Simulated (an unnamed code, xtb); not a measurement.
One start relaxed at several levels (xtb for GFN2-xTB, else the unnamed code in def2-TZVP; the unnamed code runs unrestricted): C3H4Cl, drawn as C/C=[C]/Cl.

```xyz
8

C     -0.1767     0.4306     0.0332
C      0.7270     1.0815    -0.6992
Cl     0.5992     2.8138    -0.9554
C     -0.0564    -1.0444     0.2436
H     -1.0064     0.9698     0.4814
H     -0.8961    -1.4020     0.8754
H      0.9018    -1.2780     0.7543
H     -0.0926    -1.5714    -0.7334
```
Charge 0, spin multiplicity 2.

The start has about Cs symmetry, which a relaxation tends to keep; saddle points are then followed down their imaginary modes, and whether a run stops on one can hang on numerical noise. Bonds are judged by distance (1.2 times the sum of covalent radii, 1.32 for bridging hydrogen, 1.5 where pieces are held stiffly; atoms across a flat four-ring of two O, N, S or halogen bridges, and doubly bridged s-block atoms, are not joined).

The multiplicity alone is fixed; the levels may sit in different spatial states.

```json
[
 {"level": "GFN2-xTB", "first stationary point": "first-order saddle, 175i cm⁻¹", "lowering from it (kcal/mol)": "1.2", "final structure": "same bonds", "point group": "Cs", "C–C bonds (Å)": "1.302 to 1.498", "C–Cl bonds (Å)": "1.657", "C–H bonds (Å)": "1.086 to 1.095", "lowest mode (cm⁻¹)": "157", "rough cost (core-s, shared machine)": "-"},
 {"level": "PBE0-D3(BJ)", "first stationary point": "first-order saddle, 211i cm⁻¹", "lowering from it (kcal/mol)": "1.7", "final structure": "same bonds", "point group": "Cs", "C–C bonds (Å)": "1.311 to 1.493", "C–Cl bonds (Å)": "1.666", "C–H bonds (Å)": "1.090 to 1.094", "lowest mode (cm⁻¹)": "186", "rough cost (core-s, shared machine)": "500"}
]
```

GFN2-xTB: Another isomer, the 2-chloroallyl radical (drawn as [CH2]C(=C)Cl), ends 15.9 kcal/mol lower at this level (bonds 2 C–C, 1 C–Cl, 4 C–H; C2v).
GFN2-xTB: This xTB method has no spin polarisation; the multiplicity only sets the occupations.
PBE0-D3(BJ): The 2-chloroallyl radical ends 20.8 kcal/mol lower at this level (bonds 2 C–C, 1 C–Cl, 4 C–H; C2v).
PBE0-D3(BJ): At the end point <S²> = 0.76.
